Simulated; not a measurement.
Reactions of CH$_{3}$NOSi (`O=C=N[SiH3]`).

Computed with an electronic-structure code on PBE0-D4/def2-TZVP structures; ΔE is electronic, products minus reactants. CCSD(T)/CBS adds triple-zeta CCSD(T) − MP2 to the extrapolated MP2 energy (def2 sets, frozen cores). This one scheme is used for every species. Double bonds are as drawn, so ΔE can hold a change between cis and trans. Functionals use def2-TZVPP. Open shells (•) are unrestricted, without spin–orbit coupling. def2 core potentials past Kr. For Ga, In, Mg outer-core shells are correlated without core-valence functions, which leaves a few kJ/mol of doubt a bond. Scalar relativity is left out up to krypton. One conformer a species, not always the lowest.

```
                                                                  reaction  CCSD(T)/CBS(def2) (kcal/mol)
        `O=C=N[SiH3]` + `[NH2][GaH][OH]` → `[NH2][GaH][O][SiH3]` + `N=C=O`                             ?
                         `O=C=N[SiH3]` + `[SiH3]`• → `O=C=N[SiH2]`• + SiH₄                             ?
                         `O=C=N[SiH3]` + `C=CF` → `C=C(F)[SiH3]` + `N=C=O`                             ?
                           `O=C=N[SiH3]` + `[CH3]`• → `O=C=N[SiH2]`• + CH₄                         -15.1
                 `O=C=N[SiH3]` + `NC(N)(F)F` → `NC(F)(F)N[SiH3]` + `N=C=O`                           9.9
 `O=C=N[SiH3]` + `N/C(O)=[N]\[AlH2]` → `N/C(O)=N\[SiH3]` + `O=C=[N][AlH2]`                          -4.5
             `O=C=N[SiH3]` + `CO[SiH](O)O` → `CO[SiH](O)O[SiH3]` + `N=C=O`                          -4.2
            `O=C=N[SiH3]` + `[OH][Mg][Cl]` → `[SiH3][O][Mg][Cl]` + `N=C=O`                          -8.4
`O=C=N[SiH3]` + `O=C=[N][In]([F])[F]` → `O=C=N[SiH2]N=C=O` + `[F][InH][F]`                         -14.7
                             `O=C=N[SiH3]` + `OCO` → `OCO[SiH3]` + `N=C=O`                           2.9
```

Question: Fill in the missing values. (Estimate.)

Answer: The calculation gave: `O=C=N[SiH3]` + `[NH2][GaH][OH]` → `[NH2][GaH][O][SiH3]` + `N=C=O`: -4.5 kcal/mol; `O=C=N[SiH3]` + `[SiH3]`• → `O=C=N[SiH2]`• + SiH₄: +0.5 kcal/mol; `O=C=N[SiH3]` + `C=CF` → `C=C(F)[SiH3]` + `N=C=O`: +22.0 kcal/mol.

Largest T1 diagnostic: 0.018, for `O=C=N[SiH2]`•.

Wall times of runs on species here (4 to 14 atoms): PBE0-D4/def2-TZVPP single point (25 runs), 0.25 to 9.6 s each on 2 to 4 threads, plus one NVIDIA H100 GPU for one of the runs; PBE0-D4/def2-TZVP relaxation (25 runs), 0.85 s to 2.2 min each on 2 to 4 threads, plus one NVIDIA H100 GPU for one of the runs; CCSD(T)/def2-TZVPP single point (25 runs), 0.55 s to 7.5 min each on 2 to 4 threads, plus one NVIDIA H100 GPU for 2 of the runs; PBE0-D4/def2-TZVP vibrational analysis (20 runs), 1.7 s to 4.2 min each on 2 to 4 threads. They ran on various AMD EPYC, Arm Neoverse and Intel Xeon processors (where recorded). Some hosts and some GPUs were shared, and the program was a development build.
